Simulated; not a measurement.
Values are calculated unless marked as measured or tabulated.
Ir4+, 73 electrons, occupied as [Xe] 4f14 5d4.5 6d0.5 (fractional occupations, a model configuration).

Code: a radial shooting solver on a logarithmic mesh with Libxc functionals. Model: Dirac Kohn-Sham, revPBE, spin-unpolarised, spherical densities, finite nucleus; open shells fill j = l - 1/2 first; Fermi nuclear charge, rms radius 5.4032 fm.

Energy parts (eV):
| part | energy |
|---|---|
| total | -485744.24 |
| kinetic | 553247.80 |
| electron-nucleus | -1215180.61 |
| Hartree | 185647.18 |
| exchange-correlation | -9458.61 |

Orbitals (lengths in bohr, moments of r in powers of bohr):
| orbital | occ. | eigenvalue (eV) | <1/r> | small-component weight |
|---|---|---|---|---|
| 1s1/2 | 2 | -76035.79 | 92.14 | 8.50e-02 |
| 2s1/2 | 2 | -13334.16 | 22.56 | 1.94e-02 |
| 2p1/2 | 2 | -12778.01 | 22.52 | 1.95e-02 |
| 2p3/2 | 4 | -11150.62 | 18.59 | 1.74e-02 |
| 3s1/2 | 2 | -3157.434 | 8.283 | 6.44e-03 |
| 3p1/2 | 2 | -2907.608 | 8.198 | 6.39e-03 |
| 3p3/2 | 4 | -2551.255 | 7.175 | 5.79e-03 |
| 3d3/2 | 4 | -2133.181 | 7.072 | 5.68e-03 |
| 3d5/2 | 6 | -2056.165 | 6.835 | 5.52e-03 |
| 4s1/2 | 2 | -713.4216 | 3.495 | 2.16e-03 |
| 4p1/2 | 2 | -607.8650 | 3.385 | 2.06e-03 |
| 4p3/2 | 4 | -523.5977 | 3.030 | 1.84e-03 |
| 4d3/2 | 4 | -350.3473 | 2.822 | 1.64e-03 |
| 4d5/2 | 6 | -334.6999 | 2.739 | 1.58e-03 |
| 4f5/2 | 6 | -114.3414 | 2.336 | 1.20e-03 |
| 4f7/2 | 8 | -111.2148 | 2.303 | 1.17e-03 |
| 5s1/2 | 2 | -147.6269 | 1.401 | 5.26e-04 |
| 5p1/2 | 2 | -114.1193 | 1.280 | 4.50e-04 |
| 5p3/2 | 4 | -100.0758 | 1.158 | 3.88e-04 |
| 5d3/2 | 4 | -54.0861 | 0.8974 | 2.41e-04 |
| 5d5/2 | 0.5 | -52.4465 | 0.8726 | 2.30e-04 |
| 5f5/2 | 0 | -19.4027 | 0.3971 | 4.96e-05 |
| 5f7/2 | 0 | -19.3426 | 0.3946 | 4.92e-05 |
| 6s1/2 | 0 | -43.7423 | 0.5774 | 1.17e-04 |
| 6p1/2 | 0 | -35.1873 | 0.5061 | 9.29e-05 |
| 6p3/2 | 0 | -32.7755 | 0.4703 | 8.31e-05 |
| 6d3/2 | 0.5 | -21.8243 | 0.3588 | 5.37e-05 |
| 6d5/2 | 0 | -21.5213 | 0.3537 | 5.27e-05 |
| 7d3/2 | 0 | -12.4772 | 0.2156 | 2.74e-05 |
| 7d5/2 | 0 | -12.3397 | 0.2135 | 2.71e-05 |

The highest occupied level is 6d3/2 at -21.824 eV. The configuration is held as typed, so some empty levels lie below it. Summed over all electrons, <r^2> = 38.47 bohr^2, which gives a Langevin (diamagnetic) susceptibility term of -30.5 x 10^-6 cm^3/mol.

Time and hardware: the calculation behind this took 0.1 s (wall time) on one thread (processor not recorded).
